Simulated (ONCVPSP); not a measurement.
# Scattering properties, ONCV potential for In (Z = 49)

indium, optimised norm-conserving Vanderbilt (ONCV), made with ONCVPSP 4.0.1 (PBEsol, scalar-relativistic). Core [Ar] 3d10 4s2, reference 4p6 4d10 5s2 5p1. Waves: 5s: rc 2.15 bohr, ncon 3, nbas 7, qcut 3 1/bohr, 2 projectors, debl 0.9 Ha; 4p+5p: rc 1.50 bohr, ncon 3, nbas 6, qcut 11.7 1/bohr, 2 projectors; 4d: rc 1.00 bohr, ncon 5, nbas 9, qcut 9.6 1/bohr, 2 projectors, debl 3.6 Ha. Local part: polynomial inside 0.65 bohr (lpopt 2, dvloc0 1 Ha). Core correction: none.

The phase is arctan(r·R′/R) of the radial function R(r), unwrapped; energies in Ha, scanned from -4 to 5 Ha. A pole is an energy at which the radial function vanishes at the test radius. The pseudo phase is shifted by a multiple of π to meet the all-electron one at the reference energy, and phase errors are pseudo minus all-electron; the curves can meet again beyond the range given. Levels narrower than the energy grid can be missing from the lists of poles.

```csv
channel,radius (bohr),reference energy (Ha),"poles, all-electron","poles, pseudo",unbroken range about the reference energy with phases within 0.05 rad,phase error 1 Ha above the reference energy (rad)
s,2.19,-0.30,1.41,"1.40, 2.90",below 2.4,+0.000
p,1.52,-0.09,-2.35,-2.35,the whole range,-0.000
d,1.02,-0.68,none,none,the whole range,-0.000
```

Note: ghosts flagged at negative energy: s at -325.7 eV; GHOST(+) flagged for s at 75.8 eV. A true bound ghost makes a file unfit for plane-wave use.

Phases in the p channel:

```json
{"E (Ha)": "-3.98", "all-electron": "0.830", "pseudo": "0.830"}
{"E (Ha)": "-3.50", "all-electron": "-0.016", "pseudo": "-0.016"}
{"E (Ha)": "-3.02", "all-electron": "-1.173", "pseudo": "-1.173"}
{"E (Ha)": "-2.54", "all-electron": "-1.506", "pseudo": "-1.506"}
{"E (Ha)": "-2.06", "all-electron": "-1.642", "pseudo": "-1.642"}
{"E (Ha)": "-1.58", "all-electron": "-1.728", "pseudo": "-1.728"}
{"E (Ha)": "-1.10", "all-electron": "-1.799", "pseudo": "-1.799"}
{"E (Ha)": "-0.62", "all-electron": "-1.871", "pseudo": "-1.871"}
{"E (Ha)": "-0.14", "all-electron": "-1.957", "pseudo": "-1.957"}
{"E (Ha)": "0.34", "all-electron": "-2.074", "pseudo": "-2.074"}
{"E (Ha)": "0.82", "all-electron": "-2.253", "pseudo": "-2.253"}
{"E (Ha)": "1.30", "all-electron": "-2.560", "pseudo": "-2.560"}
{"E (Ha)": "1.78", "all-electron": "-3.066", "pseudo": "-3.067"}
{"E (Ha)": "2.26", "all-electron": "-3.633", "pseudo": "-3.635"}
{"E (Ha)": "2.74", "all-electron": "-4.016", "pseudo": "-4.018"}
{"E (Ha)": "3.22", "all-electron": "-4.233", "pseudo": "-4.235"}
{"E (Ha)": "3.70", "all-electron": "-4.364", "pseudo": "-4.366"}
{"E (Ha)": "4.18", "all-electron": "-4.449", "pseudo": "-4.452"}
{"E (Ha)": "4.66", "all-electron": "-4.510", "pseudo": "-4.512"}
```

The ONCVPSP run behind this took 3.2 s of wall time on one thread (processor not recorded).
